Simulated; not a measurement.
Results of a calculation; reference values are marked as such.
Numerical settings for neutral seaborgium, [Rn] 5f14 6d4 7s2. Code: a radial shooting solver on a logarithmic mesh with Libxc functionals. Model: Dirac Kohn-Sham, PBE, spin-unpolarised, spherical densities, finite nucleus; open shells fill j = l - 1/2 first; Fermi nuclear charge, rms radius 5.97 fm (estimated from 0.836 A^(1/3) + 0.57 fm). The defaults (mesh step 0.008 in ln r, mesh end at 40 bohr or more with all orbitals vanishing there, Anderson mixing 0.5 over 9 steps, residual threshold near 1e-9 with the energy settled to 1e-9 hartree or 1e-11 of itself, here a cap of 84 iterations) give E = -40745.697 hartree and 6d3/2 at -3.995 eV in 15 iterations. Run on one thread of a shared host, so times are rough (Arm Neoverse N1): 0.29 s of CPU time, 0.29 s wall, 15 iterations on 2440 mesh points. Changes against that run (0 stands for a change within the tolerance of the run):

setting                    iterations         converged  E (mhartree)  e(6d3/2) (meV)  CPU (s)
mesh step in ln r 0.02             15               yes      +0.00403               0     0.14
mesh step in ln r 0.2               4                no      diverged               -     0.01
mesh step in ln r 0.08              2                no      diverged               -     0.03
mesh end (bohr) 8                  15               yes         +4.08            +197     0.26
mesh end (bohr) 2                  14  level above zero     +2.27e+04       +8.79e+04     0.19
residual threshold 1e-16           84                no             0               0     0.73
residual threshold 1e-05           11               yes             0          +0.099     0.24
mixing 0.05                        25               yes             0               0     0.46
linear mixing, mixing 0.5          31               yes             0               0     0.45
linear mixing, mixing 1            84                no     +2.86e+06       +4.01e+03        6
mixing history 2                   23               yes             0               0     0.37
iteration cap 3                     3                no         +94.8            -194     0.08

Settled on a wrong energy, with an occupied level pushed above zero by the early mesh end: mesh end (bohr) 2 (+22.7 hartree). Apart from these: settings that end as converged yet miss the energy by more than 1 mhartree: mesh end (bohr) 8 (+0.00408 hartree). A mesh that ends early acts as a hard wall.
